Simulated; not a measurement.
Lv53+, 63 electrons, occupied as [Kr] 4d10 4f14 5s2 5p1 (not the ground configuration).

Method: scalar-relativistic Kohn-Sham, PBE, spin-unpolarised, spherical densities, finite nucleus; Fermi nuclear charge, rms radius 6.12 fm (estimated from 0.836 A^(1/3) + 0.57 fm); computed with a radial shooting solver on a logarithmic mesh with Libxc functionals.

Energy parts (eV):
part                       energy
total                 -1359015.94
kinetic                1876774.35
electron-nucleus      -3540485.44
Hartree                 322018.86
exchange-correlation    -17323.72

Orbitals (lengths in bohr, moments of r in powers of bohr; <r^-3> diverges for s and p1/2):
orbital  occ.  eigenvalue (eV)  <1/r>  <r^-3>
1s          2        -214253.1  206.4       -
2s          2        -46197.22  48.68       -
2p          6        -34347.76  32.98  138500
3s          2        -14073.40  17.18       -
3p          6        -10919.75  12.98   37290
3d         10        -9161.167  11.58    3093
4s          2        -5550.198  7.566       -
4p          6        -4511.351  6.030   11400
4d         10        -3834.611  5.404   910.4
4f         14        -3243.091  5.050   218.3
5s          2        -2841.490  3.892       -
5p          1        -2434.613  3.268    4316

The highest occupied level is 5p at -2434.6 eV. Summed over all electrons, <r^2> = 2.839 bohr^2, which gives a Langevin (diamagnetic) susceptibility term of -2.25 x 10^-6 cm^3/mol. The density falls to 0.001 e/bohr^3 at r = 0.95 bohr.

Run on one thread of a shared host, so times are rough (Arm Neoverse N1): 0.18 s of CPU time, 0.18 s wall, 14 iterations on 2189 mesh points.
